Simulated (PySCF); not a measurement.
C$_{4}$H$_{8}$O, charge +1, doublet, geometry from GFN2-xTB (a state made from the parent by changing its charge; the spin is typed, not shown lowest).

PySCF was given this input:
```python
from pyscf import gto, scf, dft

mol = gto.Mole()
mol.atom = '''
    C     1.913518    0.217496   -0.223696
    C     0.772629   -0.131146    0.677921
    C    -0.579159   -0.152733   -0.137220
    C    -1.653043    0.518255    0.653602
    O    -0.649235   -0.640279   -1.202879
    H     2.825684    0.203042    0.389901
    H     1.864472    1.238781   -0.609304
    H     2.018542   -0.478518   -1.053085
    H     0.821271   -1.170790    1.025636
    H     0.692202    0.543441    1.529185
    H    -1.454549    1.590865    0.698565
    H    -1.693238    0.138594    1.673762
    H    -2.604171    0.345585    0.144730
'''
mol.basis = 'sto-3g'
mol.charge = 1
mol.spin = 1
mol.verbose = 4
mol.build()

mf = dft.UKS(mol)
mf.xc = 'o3lyp'
mf.kernel()
mf.analyze()
```

Task: Estimate the total energy that O3LYP/STO-3G run with PySCF returns for this input.

Result: -229.2197 Eh

Task: What is the computed HOMO energy (O3LYP/STO-3G)?

Result: -13.39 eV

Task: Predict the number of basis functions from O3LYP/STO-3G.

Result: 33

Task: What is the computed <S^2> (O3LYP/STO-3G)?

Result: 0.756

Task: Estimate the nuclear repulsion energy that O3LYP/STO-3G returns for this input.

Result: 177.4546 Eh

These values belong to the state on which the SCF converged, which isn't shown to be the lowest.
